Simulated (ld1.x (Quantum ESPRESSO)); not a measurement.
# PBE PAW dataset for Dy, scalar-relativistic all-electron reference.

ld1.x (Quantum ESPRESSO) 7.5 was run on this input:

```
&input
   title='Dy', zed=66., rel=1, dft='PBE', iswitch=3,
   config='[Xe] 4f10 5d0 6s2 6p0',
   nld=4, rlderiv=4.10, eminld=-6.0, emaxld=5.0, deld=0.02
 /
 &inputp
   pseudotype=3, lpaw=.true., tm=.true., lloc=-1, rcloc=2.40,
   nlcc=.false.,
   which_augfun='PSQ', rmatch_augfun=0.95,
   file_pseudopw='Dy.UPF', file_wfcaegen='ae.wfc', file_wfcncgen='nc.wfc', file_beta='beta', file_chi='chi', file_wfcusgen='us.wfc'
 /
8
5S  1  0   2.00   0.00  2.20  2.35  0.0
6S  2  0   2.00   0.00  2.20  2.35  0.0
5P  2  1   6.00   0.00  2.60  3.00  0.0
6P  3  1   0.00   0.00  2.60  3.00  0.0
5D  3  2   0.00   0.00  2.90  3.80  0.0
5D  3  2   0.00   2.25  2.90  3.80  0.0
4F  4  3  10.00   0.00  1.15  1.60  0.0
4F  4  3   0.00   0.25  1.15  1.60  0.0
 &test
   configts(1)='4f10 5s2 5p6 5d0 6s2 6p0'
 /
```

Command:

```bash
ld1.x < Dy.in > Dy.out
```

Resulting log (shortened: banner, matrices, multipoles, cross overlaps and the repeated all-electron block are left out):

```
Program LD1 v.7.5
     --------------------------- All-electron run ----------------------------

     Dy
     scalar relativistic calculation

     atomic number is 66.00
     dft =PBE   lsd =0 sic =0 latt =0  beta=0.20 tr2=1.0E-14
     Exchange-correlation= PBE
                           (   1   4   3   4   0   0   0)
     mesh =1265 r(mesh) = 100.51885 a.u. xmin = -7.00 dx = 0.01250
     1 Ry =  13.60569312 eV, c = 137.03599908

     n l     nl                  e(Ry)          e(Ha)          e(eV)
     1 0     1S 1( 2.00)     -3944.1473     -1972.0737    -53662.8578
     2 0     2S 1( 2.00)      -656.7874      -328.3937     -8936.0482
     2 1     2P 1( 6.00)      -582.7096      -291.3548     -7928.1676
     3 0     3S 1( 2.00)      -146.1942       -73.0971     -1989.0740
     3 1     3P 1( 6.00)      -123.4577       -61.7288     -1679.7271
     4 0     4S 1( 2.00)       -28.9153       -14.4576      -393.4120
     4 1     4P 1( 6.00)       -21.4321       -10.7160      -291.5981
     3 2     3D 1(10.00)       -94.2416       -47.1208     -1282.2229
     5 0     5S 1( 2.00)        -3.5954        -1.7977       -48.9178
     5 1     5P 1( 6.00)        -1.8631        -0.9315       -25.3485
     4 2     4D 1(10.00)       -11.2462        -5.6231      -153.0128
     4 3     4F 1(10.00)        -0.2284        -0.1142        -3.1081
     5 2     5D 1( 0.00)        -0.0860        -0.0430        -1.1706
     6 0     6S 1( 2.00)        -0.2753        -0.1377        -3.7460
     6 1     6P 1( 0.00)        -0.0852        -0.0426        -1.1592

     final scf error:  4.5E-15 reached in  29 iterations

     Etot =  -24314.518395 Ry,  -12157.259197 Ha, -330815.875713 eV

     Ekin =   26234.785417 Ry,   13117.392708 Ha,  356942.439526 eV
     Encl =  -59505.737388 Ry,  -29752.868694 Ha, -809616.801953 eV
     Eh   =    9482.429443 Ry,    4741.214722 Ha,  129015.025066 eV
     Exc  =    -525.995867 Ry,    -262.997934 Ha,   -7156.538353 eV

     normalization and overlap integrals

     s(1S/1S) =  1.000000  <r> =   0.0211  <r2> =    0.0006  r(max) =   0.0134
     s(2S/2S) =  1.000000  <r> =   0.0898  <r2> =    0.0095  r(max) =   0.0760
     s(2P/2P) =  1.000000  <r> =   0.0795  <r2> =    0.0077  r(max) =   0.0614
     s(3S/3S) =  1.000000  <r> =   0.2345  <r2> =    0.0628  r(max) =   0.2145
     s(3P/3P) =  1.000000  <r> =   0.2334  <r2> =    0.0631  r(max) =   0.2118
     s(4S/4S) =  1.000000  <r> =   0.5299  <r2> =    0.3169  r(max) =   0.4955
     s(4P/4P) =  1.000000  <r> =   0.5616  <r2> =    0.3588  r(max) =   0.5145
     s(3D/3D) =  1.000000  <r> =   0.2121  <r2> =    0.0528  r(max) =   0.1734
     s(5S/5S) =  1.000000  <r> =   1.3013  <r2> =    1.9082  r(max) =   1.1593
     s(5P/5P) =  1.000000  <r> =   1.5468  <r2> =    2.7304  r(max) =   1.3302
     s(4D/4D) =  1.000000  <r> =   0.6098  <r2> =    0.4317  r(max) =   0.5341
     s(4F/4F) =  1.000000  <r> =   0.8818  <r2> =    1.0934  r(max) =   0.5408
     s(5D/5D) =  1.000000  <r> =   3.5232  <r2> =   16.1394  r(max) =   2.1124
     s(6S/6S) =  1.000000  <r> =   4.1141  <r2> =   19.3101  r(max) =   3.4828
     s(6P/6P) =  1.000000  <r> =   5.9474  <r2> =   40.9488  r(max) =   4.8203

     ------------------------ End of All-electron run ------------------------

     --------------------- Generating PAW atomic setup --------------------

      Generating local potential from pseudized AE potential:
      Matching radius rcloc =   2.4000

      Local pseudo, rcloc= 2.424 Estimated cut-off energy=     4.25 Ry

      Computing core charge for PAW:

       r > 0.75 : true rho core
       r < 0.75 : rho core = a sin(br)/r    a=  53.90  b=   3.49

      Integrated core pseudo-charge :  15.86
      Wfc-us  5S rcutus= 2.364  Estimated cut-off energy=    10.15 Ry
      Wfc-us  6S rcutus= 2.364  Estimated cut-off energy=    20.67 Ry
      Wfc-us  5P rcutus= 3.035  Estimated cut-off energy=     9.57 Ry
      Wfc-us  6P rcutus= 3.035  Estimated cut-off energy=    17.97 Ry
      Wfc-us  5D rcutus= 3.801  Estimated cut-off energy=     7.90 Ry
      Wfc-us  5D rcutus= 3.801  Estimated cut-off energy=     9.39 Ry
      Wfc-us  4F rcutus= 1.585  Estimated cut-off energy=    63.60 Ry
      Wfc-us  4F rcutus= 1.585  Estimated cut-off energy=    80.70 Ry

     Required augmentation: PSQ   radius:    0.950000

     Q pseudized with Bessel functions
     Expected ecutrho=     584.5387 due to l1=  3   l2=  3

     Estimated PAW energy = -777.124641 Ryd

     ------------------- End of pseudopotential generation -------------------

     Computing logarithmic derivative in   4.12314
     Computing logarithmic derivative in   4.12314
     Computing the partial wave expansion
     R is outside the sphere for l=    0 j= 0.00
     R is outside the sphere for l=    0 j= 0.00
     R is outside the sphere for l=    1 j= 0.00
     R is outside the sphere for l=    1 j= 0.00
     R is outside the sphere for l=    2 j= 0.00
     R is outside the sphere for l=    2 j= 0.00
     R is outside the sphere for l=    3 j= 0.00
     R is outside the sphere for l=    3 j= 0.00

     ---------------------- Testing the pseudopotential ----------------------

     Dy
     scalar relativistic calculation

     atomic number is 66.00   valence charge is 20.00
     dft = SLA  PW   PBX  PBC   lsd =0 sic =0 latt =0  beta=0.20 tr2=1.0E-14
     mesh =1265 r(mesh) = 100.51885 xmin = -7.00 dx = 0.01250

     n l     nl             e AE (Ry)        e PS (Ry)    De AE-PS (Ry)
     4 3     4F   1(10.00)       -0.22844       -0.22860        0.00016
     1 0     5S   1( 2.00)       -3.59539       -3.59552        0.00013
     2 1     5P   1( 6.00)       -1.86308       -1.86320        0.00011
     3 2     5D   1( 0.00)       -0.08603       -0.08610        0.00006
     2 0     6S   1( 2.00)       -0.27532       -0.27537        0.00005
     3 1     6P   1( 0.00)       -0.08520       -0.08524        0.00003

     eps = 3.5E-15  iter =  8

     Etot =  -24314.518395 Ry,  -12157.259197 Ha, -330815.875713 eV
     Etotps =  -777.124659 Ry,    -388.562330 Ha,  -10573.319632 eV

     Ekin =     561.975964 Ry,     280.987982 Ha,    7646.072506 eV
     Encl =   -1096.583374 Ry,    -548.291687 Ha,  -14919.776869 eV
     Ehrt =     283.478349 Ry,     141.739175 Ha,    3856.919426 eV
     Ecxc =    -525.995598 Ry,    -262.997799 Ha,   -7156.534695 eV

     ---------------------- End of pseudopotential test ----------------------
```

The ghost test of this file was not conclusive. Its overlap operator is not positive definite in a basis up to 400 Ry (lowest eigenvalue s -0.02, p -317.23), so the file is unfit for use: the generalised eigenproblem breaks down once the basis is large enough, and its test numbers describe a broken file.

Generation and configuration tests took about 5.6 s on one core of a shared server CPU.

Transferability test of the new file with ld1.x, input:

```
&input
   title='Dy', zed=66., rel=1, dft='PBE', iswitch=2,
   config='[Xe] 4f10 5d0 6s2 6p0'
 /
 &test
   file_pseudo='Dy.UPF', nconf=8,
   configts(1)='4f10 5s2 5p6 5d0 6s2 6p0',
   configts(2)='4f10 5s2 5p6 5d0 6s1 6p0',
   configts(3)='4f10 5s2 5p6 5d0 6s0 6p0',
   configts(4)='4f9 5s2 5p6 5d0 6s0 6p0',
   configts(5)='4f10 5s2 5p6 5d1 6s0 6p0',
   configts(6)='4f10 5s2 5p6 5d0 6s0 6p1',
   configts(7)='4f10 5s2 5p6 5d1 6s1 6p0',
   configts(8)='4f9 5s2 5p6 5d1 6s2 6p0'
 /
```

```bash
ld1.x < Dy.test.in > Dy.test.out
```

Pseudopotential blocks of its output, shortened (energy terms left out; the distinct warnings before each block abridged to one line each):

```
     ---------------------- Testing the pseudopotential ----------------------

     n l     nl             e AE (Ry)        e PS (Ry)    De AE-PS (Ry)
     4 3     4F   1(10.00)       -0.22844       -0.22860        0.00016
     1 0     5S   1( 2.00)       -3.59539       -3.59552        0.00013
     2 1     5P   1( 6.00)       -1.86308       -1.86320        0.00011
     3 2     5D   1( 0.00)       -0.08603       -0.08610        0.00006
     2 0     6S   1( 2.00)       -0.27532       -0.27537        0.00005
     3 1     6P   1( 0.00)       -0.08520       -0.08524        0.00003

     eps = 3.3E-15  iter =  8

     Etot =  -24314.518395 Ry,  -12157.259197 Ha, -330815.875713 eV
     Etotps =  -777.124659 Ry,    -388.562330 Ha,  -10573.319632 eV

     ---------------------- End of pseudopotential test ----------------------

          ---------------------- Testing the pseudopotential ----------------------

     n l     nl             e AE (Ry)        e PS (Ry)    De AE-PS (Ry)
     4 3     4F   1(10.00)       -0.70108       -0.70195        0.00086
     1 0     5S   1( 2.00)       -4.07295       -4.07440        0.00145
     2 1     5P   1( 6.00)       -2.33947       -2.34077        0.00131
     3 2     5D   1( 0.00)       -0.50446       -0.50504        0.00058
     2 0     6S   1( 1.00)       -0.65008       -0.65026        0.00018
     3 1     6P   1( 0.00)       -0.39881       -0.41935        0.02054  !

     eps = 1.5E-15  iter = 14

     Etot =  -24314.060091 Ry,  -12157.030046 Ha, -330809.640177 eV
     Etotps =  -776.666085 Ry,    -388.333042 Ha,  -10567.080407 eV
     dEtot_ae =       0.458303 Ry
     dEtot_ps =       0.458575 Ry,   Delta E=      -0.000271 Ry

     ---------------------- End of pseudopotential test ----------------------

          ---------------------- Testing the pseudopotential ----------------------

     n l     nl             e AE (Ry)        e PS (Ry)    De AE-PS (Ry)
     4 3     4F   1(10.00)       -1.25505       -1.26011        0.00505  !
     1 0     5S   1( 2.00)       -4.63290       -4.63898        0.00609  !
     2 1     5P   1( 6.00)       -2.89505       -2.90018        0.00512  !
     3 2     5D   1( 0.00)       -0.99648       -0.99943        0.00295
     2 0     6S   1( 0.00)       -1.06688       -1.06812        0.00124
     3 1     6P   1( 0.00)       -0.74504       -0.84678        0.10175  !

     eps = 3.3E-15  iter = 14

     Etot =  -24313.202567 Ry,  -12156.601283 Ha, -330797.972961 eV
     Etotps =  -775.807627 Ry,    -387.903814 Ha,  -10555.400500 eV
     dEtot_ae =       1.315828 Ry
     dEtot_ps =       1.317032 Ry,   Delta E=      -0.001204 Ry

     ---------------------- End of pseudopotential test ----------------------

          BEWARE! Errors in PS-KS equations
     Warning: n=1, l=0 expected 0 nodes, found 1
     Warning: n=2, l=0 expected 1 nodes, found 3
     Warning: n=2, l=1 expected 0 nodes, found 1
     ---------------------- Testing the pseudopotential ----------------------

     n l     nl             e AE (Ry)        e PS (Ry)    De AE-PS (Ry)
     4 3     4F   1( 9.00)       -2.54933       -2.92285        0.37352  !
     1 0     5S   1( 2.00)       -5.75513       -5.75513        0.00000
     2 1     5P   1( 6.00)       -3.94152       -3.94152        0.00000
     3 2     5D   1( 0.00)       -1.82714       -1.82714        0.00000
     2 0     6S   1( 0.00)       -1.69822       -1.69822        0.00000
     3 1     6P   1( 0.00)       -1.28231       -1.28231        0.00000

     eps = 1.2E-20  iter =  4

     Etot =  -24311.316641 Ry,  -12155.658320 Ha, -330772.313629 eV
     Etotps =  -538.865037 Ry,    -269.432519 Ha,   -7331.632330 eV
     dEtot_ae =       3.201754 Ry
     dEtot_ps =     238.259622 Ry,   Delta E=    -235.057868 Ry

     ---------------------- End of pseudopotential test ----------------------

          ---------------------- Testing the pseudopotential ----------------------

     n l     nl             e AE (Ry)        e PS (Ry)    De AE-PS (Ry)
     4 3     4F   1(10.00)       -0.58215       -0.57812       -0.00402
     1 0     5S   1( 2.00)       -3.94604       -3.94194       -0.00410
     2 1     5P   1( 6.00)       -2.22026       -2.21702       -0.00324
     3 2     5D   1( 1.00)       -0.42812       -0.42720       -0.00092
     2 0     6S   1( 0.00)       -0.59718       -0.59714       -0.00004
     3 1     6P   1( 0.00)       -0.36237       -0.36653        0.00416

     eps = 5.9E-15  iter = 13

     Etot =  -24313.902377 Ry,  -12156.951188 Ha, -330807.494363 eV
     Etotps =  -776.507870 Ry,    -388.253935 Ha,  -10564.927784 eV
     dEtot_ae =       0.616018 Ry
     dEtot_ps =       0.616789 Ry,   Delta E=      -0.000772 Ry

     ---------------------- End of pseudopotential test ----------------------

          BEWARE! Errors in PS-KS equations
     ---------------------- Testing the pseudopotential ----------------------

     n l     nl             e AE (Ry)        e PS (Ry)    De AE-PS (Ry)
     4 3     4F   1(10.00)       -0.80020       -0.07559       -0.72461  !
     1 0     5S   1( 2.00)       -4.17548       -4.20841        0.03293  !
     2 1     5P   1( 6.00)       -2.43991       -2.43991        0.00000
     3 2     5D   1( 0.00)       -0.58012       -0.58012        0.00000
     2 0     6S   1( 0.00)       -0.70716       -0.70716        0.00000
     3 1     6P   1( 1.00)       -0.45169       -0.32565       -0.12604  !

     eps = 2.1E-15  iter = 32

     Etot =  -24313.806579 Ry,  -12156.903289 Ha, -330806.190960 eV
     Etotps =  -501.537917 Ry,    -250.768959 Ha,   -6823.770992 eV
     dEtot_ae =       0.711816 Ry
     dEtot_ps =     275.586742 Ry,   Delta E=    -274.874926 Ry

     ---------------------- End of pseudopotential test ----------------------

          ---------------------- Testing the pseudopotential ----------------------

     n l     nl             e AE (Ry)        e PS (Ry)    De AE-PS (Ry)
     4 3     4F   1(10.00)       -0.17805       -0.17623       -0.00182
     1 0     5S   1( 2.00)       -3.53897       -3.53645       -0.00252
     2 1     5P   1( 6.00)       -1.81144       -1.80948       -0.00196
     3 2     5D   1( 1.00)       -0.06543       -0.06535       -0.00008
     2 0     6S   1( 1.00)       -0.26189       -0.26223        0.00034
     3 1     6P   1( 0.00)       -0.08411       -0.07355       -0.01056  !

     eps = 7.2E-15  iter = 16

     Etot =  -24314.324975 Ry,  -12157.162488 Ha, -330813.244103 eV
     Etotps =  -776.930854 Ry,    -388.465427 Ha,  -10570.682775 eV
     dEtot_ae =       0.193420 Ry
     dEtot_ps =       0.193805 Ry,   Delta E=      -0.000386 Ry

     ---------------------- End of pseudopotential test ----------------------
```

The test run then stopped with an error in new_paw_hamiltonian: “negative rho”.
